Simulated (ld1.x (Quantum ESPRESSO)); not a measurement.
**Pseudopotential generation for Cm (Z = 96): RRKJ, PBE, fully relativistic.**

```
Element                 : Cm (Z = 96)
Generator               : ld1.x (Quantum ESPRESSO) 7.5
Type                    : norm-conserving RRKJ (Kleinman–Bylander form)
Functional              : PBE
Relativity              : fully relativistic
Frozen core             : [Xe] 4f14 5d10 5f7
Valence charge          : 11
Reference configuration : 6s2 6p6 6d1 7s2 7p0
Partial waves           : 6p (bound): rc 2.80 bohr; 6d (bound): rc 2.85 bohr; 6s (bound): rc 1.75 bohr
Local potential         : the s channel
Core correction         : a·sin(br)/r model core, default radius (core density twice the valence density)
```

Open shells are filled in proportion to 2j + 1 (rel_dist='average').

Occupied shells without a wave of their own: 7s. They enter only through the test configuration that unscreens the potential, and ld1.x also counts them in the model core charge.

All-electron outer shells of the reference configuration (PBE, scalar-relativistic, ld1.x):

```
shell  level (eV)  outermost node (bohr)  outermost maximum (bohr)
   5d     -121.04                   0.40                      0.73
   6s      -56.05                   0.72                      1.23
   6p      -25.95                   0.82                      1.49
   5f       -6.80                   0.40                      0.91
   7s       -4.53                   1.60                      3.23
   6d       -2.01                   0.98                      2.25
   7p       -1.11                   2.06                      4.82
```

Results:

```
Cutoffs needed           : 50 Ry and 90 Ry (the cutoffs (Ry, on a coarse ladder) from which the occupation-weighted sum of valence levels, in a spherical-Bessel basis at the reference potential, stays within 10 and 1 mRy of its value at 400 Ry)
Ghost test               : ghost state, extra bound levels that the all-electron valence spectrum of the same l lacks: p1/2 at -522.2 eV; a true bound ghost makes a file unfit for plane-wave use (spherical-Bessel basis up to 400 Ry, 20 bohr box)
Largest excitation error : -2421 meV (all-electron minus pseudo) for 6s2 6p6 6d0 7s0 7p0, out of 7 test configurations
```

Note: ghost state, extra bound levels that the all-electron valence spectrum of the same l lacks: p1/2 at -522.2 eV. A true bound ghost makes a file unfit for plane-wave use. The potential misses its own reference levels by up to 0.3 eV. ld1.x takes every shell without a wave as core, so the model core holds the 7s electrons as well and exchange and correlation see them twice. This cancels in the reference configuration, but the file is broken for other ones, and its errors say nothing about a proper core correction.

Generation and tests took about 3 s on one core of a shared server CPU.
